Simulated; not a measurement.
A set of 12 reactions (substitution), with CCSD(T)/CBS values in kJ/mol:

```
                                                                    reaction     ΔE
                                                `OBCCl` + H–F → `OBCF` + HCl   52.3
                               `CC(O)(S)S` + `CC(F)S` → `CSC(C)F` + `OC(S)S`   22.2
                                           `CBC(C)N` + NH₃ → `CC(N)N` + `BC`   51.2
                                       `O=CCOCO` + `NCF` → `O=CNCF` + `COCO`  -42.3
                            `OBCCl` + `[SiH3][TeH]` → `[SiH3][Te]CCl` + `BO`   63.0
                                `N[SiH]1N=C1Cl` + H–F → `N[SiH]1N=C1F` + HCl   12.5
                                      `C=CCOC=O` + CH₃OH → `COCOC=O` + `C=C`   24.0
                        `[CH3][InH][CH2]F` + `CCO` → `CCOCF` + `[CH3][InH2]`   -2.7
`CCO[Si](C)(F)F` + `[OH][Al]([F])[F]` → `CC[O][Al]([F])[F]` + `C[Si](O)(F)F`    6.0
                 `CB([SiH3])[SiH3]` + `N[Si]S` → `CS[Si]N` + `[SiH3]B[SiH3]`   62.7
                                   `C=CCOC=O` + `BNC` → `BN(C)C=C` + `COC=O`    1.8
                           `FCC=C(F)F` + `C=C(O)O` → `C=C(O)OCF` + `C=C(F)F`   26.4
```

Calculated with an electronic-structure code (gas phase, PBE0-D4/def2-TZVP geometries, no zero-point term in ΔE). CCSD(T)/CBS is the MP2 limit (def2-TZVPP, def2-QZVPP) plus CCSD(T) − MP2 in def2-TZVPP, frozen cores. This one scheme is used for every species. DFT in def2-TZVPP. B3LYP here is the variant with VWN-RPA as its local correlation; programs differ in this. Elements past krypton have def2 core potentials. For In, Te outer-core shells are correlated without core-valence functions, which leaves a few kJ/mol of doubt a bond. Each species was taken in one conformer, which may not be the lowest.

**Question.** Give the mean, mean absolute and largest difference (level minus CCSD(T)/CBS, kJ/mol) for: r2SCAN-D4, PBE0-D4, ωB97X-V, PBE, r2SCAN, PBE0, B3LYP, HF/def2-TZVPP, MP2/def2-TZVPP, CCSD(T)/def2-TZVPP, HF/def2-QZVPP, MP2/def2-QZVPP, SCS-MP2/def2-QZVPP, MP2/CBS(def2). (Best estimate.)

**Answer.** The program gave:
```tsv
level	mean	mean absolute	largest
r2SCAN-D4	-3.0	5.9	12.0
PBE0-D4	-1.9	4.5	9.8
ωB97X-V	-4.6	6.0	-15.7
PBE	-2.6	5.0	-10.1
r2SCAN	-3.3	6.0	12.8
PBE0	-2.5	5.4	12.7
B3LYP	-4.9	6.6	-18.7
HF/def2-TZVPP	-9.5	12.7	-29.2
MP2/def2-TZVPP	0.0	2.3	-4.6
CCSD(T)/def2-TZVPP	-1.9	3.0	-6.6
HF/def2-QZVPP	-9.5	12.6	-29.0
MP2/def2-QZVPP	1.1	3.5	7.6
SCS-MP2/def2-QZVPP	-1.4	1.7	-6.0
MP2/CBS(def2)	1.9	4.5	10.3
```

The largest T1 diagnostic in the set is 0.015, for `COC=O` (customary mark 0.02).

CCSD(T)/CBS is a level of theory with its own doubt, and the functionals carry their triple-zeta basis error, so these figures describe this set and don't rank the functionals.

Wall-clock times of runs on species here (2 to 15 atoms): PBE0-D4/def2-TZVPP single point (44 runs), 0.15 to 7 s each on 2 to 4 threads, plus one NVIDIA H100 GPU for 2 of the runs; wB97X-V/def2-TZVPP single point (44 runs), 0.4 to 14 s each on 2 to 4 threads, plus one NVIDIA H100 GPU for 2 of the runs; PBE0-D4/def2-TZVP relaxation (44 runs), 0.65 to 81 s each on 2 to 4 threads, plus one NVIDIA H100 GPU for 2 of the runs; PBE0-D4/def2-TZVP vibrational analysis (36 runs), 1.2 s to 4.3 min each on 2 to 4 threads, plus one NVIDIA H100 GPU for one of the runs. They ran on various AMD EPYC, Arm Neoverse and Intel Xeon processors (where recorded). Some hosts and some GPUs were shared, and the program was a development build.
